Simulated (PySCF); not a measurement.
Spectroscopy problems

Method: spin–spin couplings from B3LYP/pcJ-1 (spin–dipole term left out of most H,H and C,H couplings), PBE0/pcSseg-1 with gauge-including orbitals, coordinates at the GFN2-xTB level, in PySCF 2.14 (gas phase, one computed conformer, rapidly exchanging positions averaged, no relativistic terms).

Shifts are taken against calculated references (same method and geometry level): TMS for 1H (σref 31.72), 13C (σref 186.93). Multiplet labels drop J under 1 Hz and among equivalent protons, and merge close values. Unscaled 3J(H,H) run several per cent high. Splittings of carbon signals by F and P are missing where no couplings were computed. Where no couplings were computed, multiplicities follow the n + 1 count of equivalent neighbours, and m marks all less simple cases (inequivalent or close neighbours, rings, F or P nearby). Vicinal couplings that depend on rotamer populations or ring flexing (ring, CH–CH, X–H and H–F types) are those of the one conformer. Shifts are as computed. Against solution values, carbons near 30 ppm lie about +3 ppm off and those near 130 ppm about +5 ppm. Of 1211 compounds with measured shifts, 218 miss one by over three times the rms of a fit or turn the order of signals round; such compounds aren't used in these exercises.

Problem. C₆H₁₁OP. 1H NMR (400 MHz, computed): δ 2.51 (m, 4H), 1.77 (m, 4H), 1.10 (m, 3H). 13C{1H} NMR (computed): δ 214.6, 43.1, 36.5, 17.2. Give a structure.

Solution. SMILES O=C1CCP(C)CC1. 4 carbon signals for 6 carbons: some carbons are equivalent by symmetry or fast rotation. Carbon types of the structure: 1 × C, 4 × CH2, 1 × CH3, which accounts for all hydrogens. δC 214.6: ketone carbonyl carbon; the double bond to the heteroatom, with no lone-pair donor beside it, deshields it most. δC 43.1: sp3 CH2 α to a carbonyl; α to the electron-withdrawing carbonyl group. δH 2.51: hydrogen on an sp3 CH2 α to a carbonyl; α to C=O. δH 1.77: hydrogen on an sp3 CH2 bonded to P.

This is the structure that produced the data.

Problem. C₄H₉N. 1H NMR (300 MHz, computed): δ 3.17 (m, 4H), 2.21 (s, 3H), 1.91 (m, 2H). 13C{1H} NMR (computed): δ 57.3 (CH2), 47.2 (CH3), 15.9 (CH2). Identify the compound.

Solution. `CN1CCC1`. The formula gives 1 degree of unsaturation (1 ring in the answer). 3 carbon signals for 4 carbons: some carbons are equivalent by symmetry or fast rotation. Carbon types of the structure: 3 × CH2, 1 × CH3, which accounts for all hydrogens. δC 57.3: sp3 CH2 bonded to N; pulled downfield by the heteroatom. δC 47.2: methyl carbon bonded to N; the inductive effect lowers its shielding. δC 15.9: sp3 CH2 in a ring; saturated and bonded to C and H only. δH 3.17: hydrogen on an sp3 CH2 bonded to N; its carbon carries N, hence the downfield position.

This is the structure that produced the data.

Wall time of the runs: PBE0/pcSseg-1 NMR shielding (2 runs, 14 to 19 atoms), 24 to 55 s each; B3LYP/pcJ-1 indirect spin-spin coupling (14 atoms), 49 s. They ran on one thread of Arm Neoverse N1. Each time covers all that its run computed. The hosts were shared, so the times are rough.
